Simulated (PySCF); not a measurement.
Screening by computed properties: pick the candidate that meets the target.

Species are written as SMILES; each is one conformer at its optimised geometry, gas phase, non-relativistic unless stated. Electronic properties by PySCF.

The conformers computed, where there is a choice (atom-mapped SMILES and torsion angles):
- `[CH3:1][P:2]([CH2:3][PH2:4])[CH2:5][CH2:6][C:7]#[N:8]`: C1–P2–C3–P4 -175°, C1–P2–C5–C6 -81°, P2–C5–C6–C7 180°, H–P4–C3–P2 -70°, H–P4–C3–P2 -163°
- `[CH2:1]=[C:2]([CH2:3][CH2:4][CH2:5][CH3:6])/[N:7]=[CH:8]/[CH3:9]`: C1–C2–C3–C4 109°, C2–C3–C4–C5 175°, C3–C4–C5–C6 -179°, C1–C2–N7–C8 52°
- `[F:1][C:2]([F:3])([F:4])[P:5]1[CH2:6][CH:7]([SiH3:8])[CH2:9]1`: F1–C2–P5–C6 -153°
- `[O:1]=[CH:2][c:3]1[cH:4][cH:5][cH:6][cH:7][c:8]1[SH:9]`: O1–C2–C3–C4 180°, H–S9–C8–C7 180°
- `[CH:1]#[C:2][CH2:3][C:4]([CH3:5])([CH3:6])[SiH3:7]`: C2–C3–C4–C5 62°

(1) Wanted: dipole moment above 3 D (PBE0/pcSseg-1) and HOMO–LUMO gap above 7 eV (PBE0/pcSseg-1), at GFN2-xTB geometries. Which candidate meets both?
A. `CC(CC#C)(C)[SiH3]`
B. `Cc1ccccn1`
C. `O=Cc1ccccc1S`
D. `FC(F)(F)P1CC([SiH3])C1`
E. `N(/C(=C)CCCC)=C\C`
F. `C(P(CCC#N)C)P`

Answers

(1) F. Computed values:
```csv
species,dipole moment,HOMO–LUMO gap
CC(CC#C)(C)[SiH3],0.78 D,8.42 eV
N(/C(=C)CCCC)=C\C,1.35 D,5.97 eV
Cc1ccccn1,1.94 D,6.66 eV
FC(F)(F)P1CC([SiH3])C1,2.20 D,7.12 eV
O=Cc1ccccc1S,3.30 D,4.44 eV
C(P(CCC#N)C)P,4.92 D,7.37 eV
```

Timing: 6 timed runs behind this (PBE0/pcSseg-1 NMR shielding; inputs of 14 to 24 atoms) took 13 s to 2.1 min of wall time each (median 61 s), on one thread of Arm Neoverse N1 or Arm Neoverse V1 (where recorded). Some hosts were shared, so the times are rough.
